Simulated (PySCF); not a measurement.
The PySCF input:
```python
from pyscf import gto, scf, dft

mol = gto.M(
    atom='''
B    -0.627947    0.205812    0.002118
N     0.613496   -0.325453   -0.004063
H    -1.603663   -0.531187   -0.011537
H    -0.936590    1.426773    0.021114
H     1.385512    0.353527    0.008278
''',
    basis='def2-svp',
    charge=-1,
    spin=0,
    verbose=4,
)

mf = dft.RKS(mol)
mf.xc = 'camb3lyp'
mf.kernel()
```

### Question
What is the computed HOMO-LUMO gap (PySCF with CAMB3LYP/def2-SVP)?

### Answer
9.73 eV

### Question
Give the Mulliken (on the basis functions themselves) charges in atom order at the level CAMB3LYP/def2-SVP.

### Answer
B1 -0.28, N2 -0.26, H3 -0.20, H4 -0.24, H5 -0.01
